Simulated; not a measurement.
Values are calculated unless marked as measured or tabulated.
Ionisation ladder of protactinium, from Pa22+ to Pa43+. Each ion is in the ground configuration listed by NIST, and IE = E(next ion) - E(this ion). Level of theory: non-relativistic Kohn-Sham, LDA (Slater exchange, Perdew-Wang correlation), spin-unpolarised, spherical densities, point nucleus; relativity is left out, which matters for an element this heavy (a radial shooting solver on a logarithmic mesh with Libxc functionals).

Pa22+: configuration [Xe] 4f14 5d1; E (hartree) -24825.5976; IE, Delta-SCF (eV) 544.51; -e(HOMO) (eV) 530.00; HOMO 5d; <r> HOMO (bohr) 0.784; IE, NIST (eV) 546; kind theory; error (eV) -1.5
Pa23+: configuration [Xe] 4f14; E (hartree) -24805.5871; IE, Delta-SCF (eV) 667.94; -e(HOMO) (eV) 652.49; HOMO 5p; <r> HOMO (bohr) 0.736; IE, NIST (eV) 690; kind theory; error (eV) -22.1
Pa24+: configuration [Kr] 4d10 4f14 5s2 5p5; E (hartree) -24781.0408; IE, Delta-SCF (eV) 699.02; -e(HOMO) (eV) 683.43; HOMO 5p; <r> HOMO (bohr) 0.730; IE, NIST (eV) 720; kind theory; error (eV) -21.0
Pa25+: configuration [Kr] 4d10 4f14 5s2 5p4; E (hartree) -24755.3523; IE, Delta-SCF (eV) 730.36; -e(HOMO) (eV) 714.65; HOMO 5p; <r> HOMO (bohr) 0.725; IE, NIST (eV) 760; kind theory; error (eV) -29.6
Pa26+: configuration [Kr] 4d10 4f14 5s2 5p3; E (hartree) -24728.5120; IE, Delta-SCF (eV) 761.93; -e(HOMO) (eV) 746.11; HOMO 5p; <r> HOMO (bohr) 0.720; IE, NIST (eV) 790; kind theory; error (eV) -28.1
Pa27+: configuration [Kr] 4d10 4f14 5s2 5p2; E (hartree) -24700.5115; IE, Delta-SCF (eV) 793.70; -e(HOMO) (eV) 777.79; HOMO 5p; <r> HOMO (bohr) 0.714; IE, NIST (eV) 880; kind theory; error (eV) -86.3
Pa28+: configuration [Kr] 4d10 4f14 5s2 5p1; E (hartree) -24671.3435; IE, Delta-SCF (eV) 825.60; -e(HOMO) (eV) 809.64; HOMO 5p; <r> HOMO (bohr) 0.709; IE, NIST (eV) 920; kind theory; error (eV) -94.4
Pa29+: configuration [Kr] 4d10 4f14 5s2; E (hartree) -24641.0033; IE, Delta-SCF (eV) 911.95; -e(HOMO) (eV) 895.65; HOMO 5s; <r> HOMO (bohr) 0.690; IE, NIST (eV) 1020; kind theory; error (eV) -108.1
Pa30+: configuration [Kr] 4d10 4f14 5s1; E (hartree) -24607.4898; IE, Delta-SCF (eV) 944.30; -e(HOMO) (eV) 928.21; HOMO 5s; <r> HOMO (bohr) 0.685; IE, NIST (eV) 1060; kind theory; error (eV) -115.7
Pa31+: configuration [Kr] 4d10 4f14; E (hartree) -24572.7875; IE, Delta-SCF (eV) 1244.6; -e(HOMO) (eV) 1213.5; HOMO 4f; <r> HOMO (bohr) 0.342; IE, NIST (eV) 1150; kind theory; error (eV) +94.6
Pa32+: configuration [Kr] 4d10 4f13; E (hartree) -24527.0479; IE, Delta-SCF (eV) 1307.6; -e(HOMO) (eV) 1275.9; HOMO 4f; <r> HOMO (bohr) 0.338; IE, NIST (eV) 1220; kind theory; error (eV) +87.6
Pa33+: configuration [Kr] 4d10 4f12; E (hartree) -24478.9962; IE, Delta-SCF (eV) 1371.6; -e(HOMO) (eV) 1339.4; HOMO 4f; <r> HOMO (bohr) 0.334; IE, NIST (eV) 1300; kind theory; error (eV) +71.6
Pa34+: configuration [Kr] 4d10 4f11; E (hartree) -24428.5923; IE, Delta-SCF (eV) 1436.6; -e(HOMO) (eV) 1403.9; HOMO 4f; <r> HOMO (bohr) 0.331; IE, NIST (eV) 1370; kind theory; error (eV) +66.6
Pa35+: configuration [Kr] 4d10 4f10; E (hartree) -24375.7965; IE, Delta-SCF (eV) 1502.8; -e(HOMO) (eV) 1469.5; HOMO 4f; <r> HOMO (bohr) 0.327; IE, NIST (eV) 1450; kind theory; error (eV) +52.8
Pa36+: configuration [Kr] 4d10 4f9; E (hartree) -24320.5696; IE, Delta-SCF (eV) 1570.0; -e(HOMO) (eV) 1536.2; HOMO 4f; <r> HOMO (bohr) 0.324; IE, NIST (eV) 1520; kind theory; error (eV) +50.0
Pa37+: configuration [Kr] 4d10 4f8; E (hartree) -24262.8727; IE, Delta-SCF (eV) 1638.3; -e(HOMO) (eV) 1604.0; HOMO 4f; <r> HOMO (bohr) 0.321; IE, NIST (eV) 1600; kind theory; error (eV) +38.3
Pa38+: configuration [Kr] 4d10 4f7; E (hartree) -24202.6674; IE, Delta-SCF (eV) 1707.6; -e(HOMO) (eV) 1672.7; HOMO 4f; <r> HOMO (bohr) 0.318; IE, NIST (eV) 1670; kind theory; error (eV) +37.6
Pa39+: configuration [Kr] 4d10 4f6; E (hartree) -24139.9156; IE, Delta-SCF (eV) 1777.9; -e(HOMO) (eV) 1742.6; HOMO 4f; <r> HOMO (bohr) 0.315; IE, NIST (eV) 1760; kind theory; error (eV) +17.9
Pa40+: configuration [Kr] 4d10 4f5; E (hartree) -24074.5796; IE, Delta-SCF (eV) 1849.2; -e(HOMO) (eV) 1813.4; HOMO 4f; <r> HOMO (bohr) 0.312; IE, NIST (eV) 1830; kind theory; error (eV) +19.2
Pa41+: configuration [Kr] 4d10 4f4; E (hartree) -24006.6219; IE, Delta-SCF (eV) 1921.6; -e(HOMO) (eV) 1885.2; HOMO 4f; <r> HOMO (bohr) 0.309; IE, NIST (eV) 1910; kind theory; error (eV) +11.6
Pa42+: configuration [Kr] 4d10 4f3; E (hartree) -23936.0055; IE, Delta-SCF (eV) 1994.9; -e(HOMO) (eV) 1958.1; HOMO 4f; <r> HOMO (bohr) 0.306; IE, NIST (eV) 1980; kind theory; error (eV) +14.9
Pa43+: configuration [Kr] 4d10 4f2; E (hartree) -23862.6936; IE, Delta-SCF (eV) 2069.3; -e(HOMO) (eV) 2031.9; HOMO 4f; <r> HOMO (bohr) 0.303; IE, NIST (eV) 2060; kind theory; error (eV) +9.3

Reference values: NIST Atomic Spectra Database (exp. = measured, semi-emp. = semi-empirical, theory = theoretical value adopted there). The ionisation energy per charge of the ion left behind rises most, in proportion, at Pa31+ ([Kr] 4d10 4f14), from 30.461 to 38.895 eV. Relativity is left out here, which matters for elements this heavy. Spin polarisation and multiplet splitting are left out, so open shells lie too high by an amount that depends on their filling.

Beside tabulated values, note that spin-unpolarised runs miss the spin-polarisation part of the exchange energy of open shells.

Run times: 23 timed runs behind this took 0.08 to 0.1 s of wall time each (median 0.08 s), on one thread (processor not recorded).
